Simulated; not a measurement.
Start from `C[CH2][Zn][NH2]` and change one atom or group to get `C[CH2][Zn][CH3]`.

PBE0-D4/def2-TZVP geometries, multiplicity 1. Each molecule was computed in one conformer, which needn't be the lowest.

Scalar relativity is left out up to krypton.

| property | `C[CH2][Zn][NH2]` |
| --- | --- |
| LUMO energy (PBE/def2-TZVPP) / eV | -0.75 |
| LUMO energy (ωB97M-V/def2-TZVPP) / eV | 1.31 |
| HOMO energy (B3LYP/def2-TZVPP) / eV | -6.33 |
| HOMO energy (PBE0/def2-TZVPP) / eV | -6.56 |
| HOMO energy (ωB97M-V/def2-TZVPP) / eV | -8.94 |
| HOMO–LUMO gap (PBE0/def2-TZVPP) / eV | 6.56 |

Question: Give the same properties after the change, and the shifts. (Best estimate.)

Answer: the program gave:
```tsv
property	`C[CH2][Zn][CH3]`	shift
LUMO energy (PBE/def2-TZVPP) / eV	-0.69	0.06
LUMO energy (ωB97M-V/def2-TZVPP) / eV	1.31	0.00
HOMO energy (B3LYP/def2-TZVPP) / eV	-6.56	-0.23
HOMO energy (PBE0/def2-TZVPP) / eV	-6.76	-0.20
HOMO energy (ωB97M-V/def2-TZVPP) / eV	-8.94	0.00
HOMO–LUMO gap (PBE0/def2-TZVPP) / eV	6.80	0.24
```

With PBE0 the HOMO falls by 0.20 eV and the LUMO rises by 0.05 eV, so the gap widens by about 0.25 eV. PBE moves the HOMO by -0.42 eV and ωB97M-V by 0.00 eV.

B3LYP here is the variant with VWN-RPA as its local correlation; programs differ in this.

Positive LUMOs are unbound, so they and the gaps depend on the basis.

Wall-clock times of runs on species here (11 to 12 atoms): PBE0-D4/def2-TZVPP single point (2 runs), 3.6 to 11 s each on 2 to 4 threads; PBE0-D4/def2-TZVP vibrational analysis (2 runs), 99 s to 2.7 min each on 2 to 4 threads, plus one NVIDIA H100 GPU for one of the runs. They ran on AMD EPYC 7R13 or Arm Neoverse V1. The hosts and some GPUs were shared, and the program was a development build.
